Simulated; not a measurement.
# Abstraction of Br: CH2BrF + SiH(CH3)2 → CH2F + SiH(CH3)2Br

Species: CH2BrF (bromofluoromethane) `FCBr`, singlet; SiH(CH3)2, doublet; CH2F `[CH2]F`, doublet; SiH(CH3)2Br, singlet. A radical takes Br: the energy is the difference in strength between the C–Br bond broken and the Si–Br bond made.

Shapes, held fixed at every level: PBE0-D4/def2-TZVP. Programs: an electronic-structure code. The zero-point and thermal change to 298 K, harmonic and unscaled (PBE0-D4/def2-TZVP), is -5.4 kJ/mol.

```
               level                    kind  ΔH(298 K) (kJ/mol)  less CCSD(T)/def2-TZVPP core time (sum over the molecules)
         HF/def2-SVP            Hartree–Fock              -146.5                    -27.3                                  –
r2SCAN-D4/def2-TZVPP                meta-GGA              -122.8                     -3.6                               35 s
 B3LYP-D4/def2-TZVPP           global hybrid              -119.7                     -0.5                               32 s
  PBE0-D4/def2-TZVPP           global hybrid              -116.6                     +2.6                               22 s
  wB97M-V/def2-TZVPP  range-separated hybrid              -128.0                     -8.8                               79 s
        MP2/def2-SVP     perturbation theory              -119.2                      0.0                                  –
    CCSD(T)/def2-SVP   coupled cluster or CI              -117.6                     +1.6                               31 s
  CCSD(T)/def2-TZVPP   coupled cluster or CI              -119.2                      0.0                             29 min
```

The highest level, CCSD(T)/def2-TZVPP, gives ΔH(298 K) = -119.2 kJ/mol; the levels span -146.5 to -116.6. The column of differences is taken from that level and isn't an error. No measured value is set beside it here. Open shells run unrestricted unless RO is named. Relativity is left out for Br unless named. Correlated rows may include outer-core shells of Br, which these sets cover unevenly. Core time is wall time times threads, on shared x86 and Arm servers, and rough.

Wall-clock times with 4 to 11 atoms in the input: PBE0-D4/def2-TZVPP single point (4 runs), 0.75 to 4.6 s each; B3LYP-D4/def2-TZVPP single point (4 runs), 0.9 to 6 s each; CCSD(T)/def2-SVP single point (4 runs), 0.6 to 5.5 s each; r2SCAN-D4/def2-TZVPP single point (4 runs), 1.4 to 7.5 s each; wB97M-V/def2-TZVPP single point (4 runs), 2.9 to 17 s each; CCSD(T)/def2-TZVPP single point (4 runs), 2.9 s to 11 min each; PBE0-D4/def2-TZVP vibrational analysis (4 runs), 8 s to 2.1 min each. They ran on 2 to 4 threads of Intel Xeon at 2.6 GHz (where recorded). This isn't a like-for-like benchmark. Some hosts were shared, and the program was a development build.
